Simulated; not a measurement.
Cd4+, 44 electrons, occupied as [Kr] 4d8 (the NIST ground configuration).

All-electron calculation, scalar-relativistic Kohn-Sham, PBEsol, spin-polarised, spherical densities, point nucleus; open shells are filled with parallel spins first (spin-orbit coupling, left out, can overturn this in heavy ions). Program: a radial shooting solver on a logarithmic mesh with Libxc functionals.

Energy parts (eV):
part                       energy
total                 -152049.858
kinetic                158217.218
electron-nucleus      -365336.794
Hartree                 59150.601
exchange-correlation    -4080.883

Orbitals (lengths in bohr, moments of r in powers of bohr; r(max) is where P^2 peaks; r(90%) holds 90 % of the orbital's charge):
orbital  occ.  eigenvalue (eV)      <r>  r(90%)   r(max)
1s up       1        -26566.56  0.03041  0.0546  0.01969
1s down     1        -26566.56  0.03041  0.0546  0.01969
2s up       1        -3991.794   0.1317   0.203   0.1113
2s down     1        -3991.326   0.1317   0.203   0.1113
2p up       3        -3588.084   0.1149   0.187  0.08900
2p down     3        -3587.722   0.1149   0.187  0.08900
3s up       1        -788.5143   0.3585   0.528   0.3240
3s down     1        -788.2522   0.3585   0.528   0.3240
3p up       3        -656.1411   0.3572   0.537   0.3172
3p down     3        -655.8465   0.3572   0.537   0.3172
3d up       5        -448.9257   0.3347   0.529   0.2656
3d down     5        -448.4923   0.3346   0.529   0.2657
4s up       1        -160.1413   0.8714    1.26   0.7931
4s down     1        -158.4280   0.8708    1.26   0.7924
4p up       3        -120.7267   0.9434    1.39   0.8411
4p down     3        -118.9819   0.9432    1.39   0.8403
4d up       5         -63.2790    1.149    1.76   0.9559
4d down     3         -61.5824    1.154    1.77   0.9556

The highest occupied level is 4d down at -61.582 eV. Spin moment in Bohr magnetons: 2. For comparison, the ionisation energy in NIST's Atomic Spectra Database is 68 eV (theoretical). In exact Kohn-Sham theory the highest level is minus the ionisation energy, but local and semilocal functionals leave it too shallow, through self-interaction and a potential that decays too fast; potentials with the right tail come closer.

Time and hardware: the calculation behind this needed 0.43 s of wall time on one thread (processor not recorded).
